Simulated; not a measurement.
The numbers below are computed, except where a source is named.
Ra LXXXIV, configuration [He] 2s2 2p1. Level of theory: Dirac Kohn-Sham, BLYP, spin-unpolarised, spherical densities, point nucleus; open shells fill j = l - 1/2 first (a radial shooting solver on a logarithmic mesh with Libxc functionals). Some entries of the table are withheld. Estimate them.

orbital  occ.  eigenvalue (eV)  <r^2> (bohr^2)
1s1/2       2        -114923.3       0.0002938
2s1/2       2              (1)             (2)
2p1/2       1        -28205.50        0.002800
2p3/2       0        -24837.29        0.003824
3s1/2       0              (3)             (4)
3p1/2       0        -12015.87         0.01973
3p3/2       0        -11057.72         0.02392

Answer. 
(1) 2s1/2 eigenvalue (eV): -28560.16
(2) 2s1/2 <r^2> (bohr^2): 0.004093
(3) 3s1/2 eigenvalue (eV): -12143.25
(4) 3s1/2 <r^2> (bohr^2): 0.02278

The calculation behind this took 0.03 s on one thread (processor not recorded).
